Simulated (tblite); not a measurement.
CHCl2, charge +1, singlet, geometry from GFN2-xTB (a state made from the parent by changing its charge); GFN1-xTB with ALPB(water) in tblite.

Input for tblite:
```
$ tblite run mol.xyz --method gfn1 --charge 1 --spin 0 --alpb water --json tblite.json --no-restart

# file mol.xyz
4

Cl    -1.43456791    -0.16093157     0.09373424
C     -0.00371630     0.60436866    -0.03275166
Cl     1.43649532    -0.15251592    -0.07674804
H     -0.01046814     1.70239539    -0.09225541
```

It wrote (shortened):

```
xTB calculator
 | screened Coulomb repulsion
 | Coulomb electrostatics
 |  * isotropic Klopman-Ohno-Mataga-Nishimoto electrostatics
 |  * onsite third-order electrostatics
 | DFT-D3(BJ) dispersion correction
 | Interactions (3)
 | [1] alpb/gbsa reaction field model
 | [2] cds contribution to solvation
 | [3] empirical free energy shift and standard state/solvent correction

halogen bonding energy    0.0000000000000E+00 Eh
repulsion energy          5.0599083253537E-02 Eh
dispersion energy        -1.1169132544434E-03 Eh
interaction energy        5.4162351395612E-04 Eh
number of electrons       1.8000000000000E+01 e
integral cutoff           1.9731147476801E+01 bohr

------------------------------------------------------------
  cycle        total energy    energy error   density error
------------------------------------------------------------
      1     -10.68863972986  -1.0738664E+01   3.5148373E-01
      2     -10.68983820279  -1.1984729E-03   1.9292813E-01
      3     -10.68903098183   8.0722096E-04   5.8304280E-02
      4     -10.69018924318  -1.1582613E-03   5.1011644E-03
      5     -10.69019380199  -4.5588107E-06   7.7790088E-04
      6     -10.69019426059  -4.5860665E-07   1.1422833E-05
------------------------------------------------------------

electronic energy        -1.0740218054106E+01 Eh
total energy             -1.0690194260593E+01 Eh

Post processing:
 | Mayer-Wiberg bond orders

[Info] JSON dump of results written to 'tblite.json'
```
